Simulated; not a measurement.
Program: an electronic-structure code.

Input:

```yaml
crystal:
  lattice:
    - [7.398, 0.0, 0.0]
    - [-3.699, 6.406856, 0.0]
    - [0.0, 0.0, 11.0]
  atoms:
    - { symbol: C, position: [-0.0075248, -0.00473054, 0.08669971] }
    - { symbol: C, position: [0.21588569, 0.10694436, 0.08644414] }
    - { symbol: C, position: [-0.00556725, 0.32850013, 0.08667784] }
    - { symbol: C, position: [0.21392096, 0.43834373, 0.08657782] }
    - { symbol: C, position: [-0.00751296, 0.6599696, 0.08669635] }
    - { symbol: C, position: [0.21601706, 0.77175485, 0.08675029] }
    - { symbol: C, position: [0.32770972, -0.00487475, 0.08651339] }
    - { symbol: C, position: [0.547282, 0.10475128, 0.08640824] }
    - { symbol: C, position: [0.3254607, 0.32646503, 0.08625542] }
    - { symbol: C, position: [0.54926094, 0.43846552, 0.08637107] }
    - { symbol: C, position: [0.32577707, 0.66198496, 0.08670658] }
    - { symbol: C, position: [0.54930891, 0.77377731, 0.08667296] }
    - { symbol: C, position: [0.65913398, -0.00676099, 0.08666034] }
    - { symbol: C, position: [0.88268668, 0.10505682, 0.08671506] }
    - { symbol: C, position: [0.65926172, 0.32846403, 0.08638832] }
    - { symbol: C, position: [0.88284827, 0.44039062, 0.08660316] }
    - { symbol: C, position: [0.66121392, 0.66217324, 0.08654283] }
    - { symbol: C, position: [0.88072077, 0.77174824, 0.08667409] }
    - { symbol: Cl, position: [0.54035871, 0.34381051, 0.4092472] }
    - { symbol: H, position: [0.57160142, 0.37412806, 0.29330448] }
basis:
  ecutwfc: 420.0
kpoints:
  mp_grid: { grid: [2, 2, 1] }
hamiltonian:
  xc: pbe
  dispersion: d3bj
scf:
  occupations: { method: fermi_dirac, width: 0.02 }
  lower_state_search: "off"
  max_iter: 97
neb:
  images: 0
  f_tol: 0.05
  initial_path: idpp
  max_iterations: 8
  spring: { min: 2.0, max: 10.0 }
  final_atoms:
    - { symbol: C, position: [0.01128174, 0.01539829, 0.07408942] }
    - { symbol: C, position: [0.23084182, 0.12532238, 0.07377037] }
    - { symbol: C, position: [0.00923425, 0.3467608, 0.07416741] }
    - { symbol: C, position: [0.23290896, 0.458561, 0.07403956] }
    - { symbol: C, position: [0.00912667, 0.68200405, 0.0738627] }
    - { symbol: C, position: [0.23273067, 0.79374565, 0.07378374] }
    - { symbol: C, position: [0.34271711, 0.01373844, 0.07353988] }
    - { symbol: C, position: [0.56645908, 0.12545089, 0.07377338] }
    - { symbol: C, position: [0.34279127, 0.34890555, 0.07398959] }
    - { symbol: C, position: [0.56611036, 0.46052414, 0.07409801] }
    - { symbol: C, position: [0.34472753, 0.68186213, 0.07385064] }
    - { symbol: C, position: [0.56424239, 0.79179197, 0.0740935] }
    - { symbol: C, position: [0.67610252, 0.01553353, 0.07408578] }
    - { symbol: C, position: [0.89942877, 0.12716513, 0.07428267] }
    - { symbol: C, position: [0.67796284, 0.34876267, 0.07399576] }
    - { symbol: C, position: [0.8975009, 0.45842447, 0.07404398] }
    - { symbol: C, position: [0.67590665, 0.68010578, 0.07424436] }
    - { symbol: C, position: [0.8995365, 0.79193572, 0.07410434] }
    - { symbol: Cl, position: [0.28379033, -0.10923131, 0.39798692] }
    - { symbol: H, position: [0.27734035, -0.1197243, 0.28019796] }
  order_check: true
```

Run as:

```bash
$ dft run input.yaml --threads 1 --pin off --max-ram 3072MiB --backend cpu --events-out ev --progress --plain --runs-dir out
```

Q: What happens when this is run?

A: The program refused the input.

```
Error: invalid value for `neb.images`: must be ≥ 1; got 0
```

The PBE-D3(BJ) path search behind this (20 atoms in its input) lasted 0.02 s of wall time on one thread of Arm Neoverse V2. The host was shared, and the program was a development build.
